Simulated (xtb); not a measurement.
xtb input:

```bash
xtb mol.xyz --gfnff --opt tight --chrg 0 --uhf 0
```
mol.xyz:
```
2

Ag    -0.00000000    -0.00000000    -0.03373082
H      0.00000000     0.00000000     1.58534856
```

Task: What final total energy does it print?

Result: -0.05937 Eh (GFN-FF).
